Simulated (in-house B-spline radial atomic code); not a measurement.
Checks on a self-consistent run for Ra³⁺, [Ar] (3d3/2)3 (3d5/2)6 4s2 4p6 4d10 4f14 5s2 5p6 5d10 6s2 6p6. Method: Dirac-Hartree-Fock, average of the jj configuration, Fermi nucleus of rms radius 5.7211 fm. Calculated with an all-electron radial atomic-structure program (B-spline basis).

| orbital | q | ε (Eh) | <1/r> | <r²> | small-component weight |
| --- | --- | --- | --- | --- | --- |
| 1s1/2 | 2 | -3851.04794 | 113.39 | 0.000296354 | 0.11483 |
| 2s1/2 | 2 | -717.78136 | 28.4314 | 0.00439073 | 0.026875 |
| 2p1/2 | 2 | -690.16248 | 28.3432 | 0.0030588 | 0.026959 |
| 2p3/2 | 4 | -577.13994 | 21.6455 | 0.00422584 | 0.023196 |
| 3s1/2 | 2 | -183.32746 | 10.436 | 0.0281874 | 0.0092362 |
| 3p1/2 | 2 | -170.69911 | 10.3262 | 0.0254833 | 0.0091628 |
| 3p3/2 | 4 | -144.78907 | 8.57507 | 0.0315444 | 0.0080931 |
| 3d3/2 | 3 | -125.28286 | 8.42532 | 0.024157 | 0.0078904 |
| 3d5/2 | 6 | -119.93640 | 8.08952 | 0.0254254 | 0.0076707 |
| 4s1/2 | 2 | -47.88740 | 4.46901 | 0.13125 | 0.003295 |
| 4p1/2 | 2 | -42.31692 | 4.36039 | 0.13168 | 0.0031983 |
| 4p3/2 | 4 | -35.48273 | 3.77413 | 0.158533 | 0.0028104 |
| 4d3/2 | 4 | -26.47770 | 3.61557 | 0.15927 | 0.0026463 |
| 4d5/2 | 6 | -25.24396 | 3.46109 | 0.168015 | 0.0024984 |
| 4f5/2 | 6 | -13.36232 | 3.17646 | 0.165482 | 0.0021496 |
| 4f7/2 | 8 | -13.10520 | 3.13654 | 0.169067 | 0.0021189 |
| 5s1/2 | 2 | -11.40882 | 1.93083 | 0.588383 | 0.00098022 |
| 5p1/2 | 2 | -9.21656 | 1.82355 | 0.64649 | 0.00089778 |
| 5p3/2 | 4 | -7.68258 | 1.61447 | 0.777112 | 0.00077199 |
| 5d3/2 | 4 | -4.33590 | 1.39406 | 1.01936 | 0.0006013 |
| 5d5/2 | 6 | -4.11329 | 1.34442 | 1.07797 | 0.00056554 |
| 6s1/2 | 2 | -2.59536 | 0.803116 | 2.9702 | 0.00022556 |
| 6p1/2 | 2 | -1.89834 | 0.721903 | 3.62914 | 0.00018712 |
| 6p3/2 | 4 | -1.62675 | 0.640583 | 4.44076 | 0.00015266 |

Electron-electron repulsion V_ee = 8803.4915 hartree.

Question: What total energy follows from the eigenvalues?

Answer: The eigenvalues count the repulsion twice, so E = Σqε - V_ee = -16103.448 - 8803.491 = -24906.940 hartree; the run printed -24906.940.

Question: Does the Dirac virial theorem hold?

Answer: For a point nucleus E = -2c²Σq·w, with w the small-component weight. Here Σq·w = 0.6627 and c = 137.0360, so the ratio E/(-2c²Σq·w) is 1.000699; the finite nucleus accounts for the departure from 1.

Question: What diamagnetic shielding (Lamb formula) and susceptibility (Langevin formula) do the radii give?

Answer: σ = (α²/3)Σq<1/r> = 721.907/(3·137.036²) = 12814 ppm, and χ = -0.79199×10⁻⁶·Σq<r²> = -41.76×10⁻⁶ cm³/mol with Σq<r²> = 52.727 bohr². Both are non-relativistic formulas without the paramagnetism of open shells; for so heavy an element the full relativistic shielding is larger by tens of per cent and can be twice as large.

The calculation behind this needed 1.5 s of wall time on one thread (processor not recorded).
